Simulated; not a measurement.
Problem. These are the eigenvalues of the occupied orbitals of an atom or ion with whole-number occupations (hartree). Calculated with a radial shooting solver on a logarithmic mesh with Libxc functionals: scalar-relativistic Kohn-Sham, BLYP, spin-polarised, spherical densities, point nucleus.

| orbital | eigenvalue |
|---|---|
| 1s down | -4500.224 |
| 1s up | -4500.224 |
| 2s up | -849.4446 |
| 2s down | -849.4442 |
| 2p up | -699.8417 |
| 2p down | -699.8414 |
| 3s up | -216.9459 |
| 3s down | -216.9290 |
| 3p up | -175.6698 |
| 3p down | -175.6521 |
| 3d up | -141.2104 |
| 3d down | -141.1966 |
| 4s up | -56.94761 |
| 4s down | -56.93642 |
| 4p up | -43.48588 |
| 4p down | -43.47657 |
| 4d up | -30.40429 |
| 4d down | -30.39404 |
| 4f up | -16.69010 |
| 4f down | -16.67373 |
| 5s up | -13.79512 |
| 5s down | -13.73961 |
| 5p up | -9.58958 |
| 5p down | -9.51684 |
| 5d up | -5.27911 |
| 5d down | -5.19085 |
| 6s up | -3.07681 |
| 6s down | -2.99338 |
| 6p up | -2.01143 |
| 6p down | -1.94836 |
| 5f up | -1.36634 |
| 6f up | -0.42625 |

Which element is it, and in what charge state? The configuration may be excited. Open shells, if any, are filled with parallel spins first.

Solution. Z = 94, plutonium, charge +3: Pu3+ in [Rn] 5f4 6f1. The list shows which subshells hold electrons but not how many an open one holds; the 1s level, -4500.2 hartree, gives Z - s = 94.9 by -(Z - s)^2/2, which with screening and relativity narrows Z to a few neighbours, and the depths of the outer levels then fix element, charge and occupations together.

The run behind this needed 0.52 s on one thread (processor not recorded).
